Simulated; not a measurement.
No33+, 69 electrons, occupied as [Xe] 4f14 5d1 (the NIST ground configuration). All-electron calculation, Dirac Kohn-Sham, relativistic LDA (MacDonald-Vosko exchange, VWN5 correlation), spin-unpolarised, spherical densities, finite nucleus; open shells fill j = l - 1/2 first; Fermi nuclear charge, rms radius 5.9 fm (estimated from 0.836 A^(1/3) + 0.57 fm). Program: a radial shooting solver on a logarithmic mesh with Libxc functionals.

Normalised radial functions P(r) = r R(r) (large component), r in bohr:

r           4f5/2    5d3/2
0.0005603  0.0000   0.0001
0.0006419  0.0000   0.0001
0.0007295  0.0000   0.0001
0.0008358  0.0000   0.0001
0.0009499  0.0000   0.0002
0.00108    0.0000   0.0002
0.001237   0.0000   0.0003
0.001406   0.0000   0.0004
0.001611   0.0000   0.0005
0.001831   0.0000   0.0006
0.002097   0.0000   0.0008
0.002384   0.0000   0.0011
0.002709   0.0000   0.0015
0.003104   0.0000   0.0020
0.003528   0.0000   0.0026
0.004042   0.0000   0.0036
0.004593   0.0001   0.0048
0.005221   0.0001   0.0064
0.005981   0.0001   0.0087
0.006798   0.0002   0.0117
0.007788   0.0004   0.0159
0.008852   0.0006   0.0213
0.01006    0.0009   0.0285
0.01153    0.0014   0.0388
0.0131     0.0022   0.0516
0.01501    0.0035   0.0694
0.01706    0.0054   0.0914
0.01954    0.0084   0.1213
0.02221    0.0128   0.1570
0.02525    0.0195   0.2010
0.02892    0.0300   0.2578
0.03287    0.0448   0.3208
0.03766    0.0677   0.3968
0.0428     0.0988   0.4739
0.04865    0.1422   0.5516
0.05574    0.2063   0.6260
0.06335    0.2877   0.6771
0.07258    0.4017   0.6959
0.08249    0.5383   0.6649
0.0945     0.7165   0.5649
0.1074     0.9139   0.3991
0.1221     1.1335   0.1653
0.1399     1.3778  -0.1398
0.159      1.5992  -0.4459
0.1821     1.7990  -0.7361
0.207      1.9281  -0.9162
0.2352     1.9779  -0.9514
0.2695     1.9293  -0.7920
0.3063     1.7876  -0.4562
0.3509     1.5500   0.0513
0.3989     1.2716   0.5874
0.4533     0.9738   1.0769
0.5194     0.6737   1.4373
0.5903     0.4350   1.5600
0.6763     0.2448   1.4527
0.7686     0.1265   1.1831
0.8806     0.0542   0.8200
1.001      0.0209   0.5007
1.138      0.0067   0.2614
1.303      0.0016   0.1084
1.481      0.0003   0.0388
1.697      0.0000   0.0102
1.929      0.0000   0.0023

4f5/2: eigenvalue -1607.5 eV, 0 radial nodes, <r> = 0.285 bohr, 90 % of the charge inside 0.434 bohr. 5d3/2: eigenvalue -1029.2 eV, 2 radial nodes at r = 0.132, 0.347 bohr, <r> = 0.602 bohr, 90 % of the charge inside 0.851 bohr.

Time and hardware: the calculation behind this needed 0.13 s (wall time) on one thread (processor not recorded).
